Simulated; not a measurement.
Q: Species: Bh3+. Configuration: [Rn] 5f14 6d3.5 7p0.5 (fractional occupations, a model configuration). All-electron calculation, Dirac Kohn-Sham, PBEsol, spin-unpolarised, spherical densities, finite nucleus; open shells fill j = l - 1/2 first; Fermi nuclear charge, rms radius 5.97 fm (estimated from 0.836 A^(1/3) + 0.57 fm). Program: a radial shooting solver on a logarithmic mesh with Libxc functionals. Some entries of the table are withheld. Estimate them.

orbital,occ.,eigenvalue (eV),<r^2> (bohr^2),r(max) (bohr)
1s1/2,2,(1),0.0001653,0.005948
2s1/2,2,-33652.73,0.002368,0.03780
2p1/2,2,-32715.52,0.001555,0.02539
2p3/2,4,-24329.45,0.002705,0.03652
3s1/2,2,-8913.374,0.01552,0.1081
3p1/2,2,-8462.203,0.01364,0.09877
3p3/2,4,-6456.187,0.01962,0.1205
3d3/2,4,-5747.523,0.01443,0.09141
3d5/2,6,-5385.288,0.01597,0.09685
4s1/2,2,-2492.995,0.07009,0.2394
4p1/2,2,-2276.151,0.06838,0.2338
4p3/2,4,-1715.329,0.09300,0.2740
4d3/2,4,-1375.739,0.08909,0.2601
4d5/2,6,-1280.895,0.09628,0.2708
4f5/2,6,-833.8380,(2),0.2229
4f7/2,8,-806.4949,(3),0.2275
5s1/2,2,-632.9765,0.2768,0.4804
5p1/2,2,-538.8837,0.2900,0.4866
5p3/2,4,-384.4000,0.3935,0.5641
5d3/2,4,-247.0427,0.4568,0.5883
5d5/2,6,-224.6691,0.4962,0.6112
6s1/2,2,-126.1700,(4),0.9781
6p1/2,2,-95.0305,1.464,(5)
5f5/2,6,-67.3341,0.7931,0.6806
6p3/2,4,-67.0077,2.150,(6)
5f7/2,8,-63.2384,0.8370,0.6948
6d3/2,3.5,-32.7913,3.840,1.550
6d5/2,0,-30.6144,4.270,1.636
7p1/2,0.5,-24.3242,8.929,2.561
7p3/2,0,-20.1131,12.33,3.055

A: 
(1) 1s1/2 eigenvalue (eV): -169224.9
(2) 4f5/2 <r^2> (bohr^2): 0.08409
(3) 4f7/2 <r^2> (bohr^2): 0.08729
(4) 6s1/2 <r^2> (bohr^2): 1.240
(5) 6p1/2 r(max) (bohr): 1.039
(6) 6p3/2 r(max) (bohr): 1.243

Run time: the run behind this took 0.28 s (wall time) on one thread (processor not recorded).
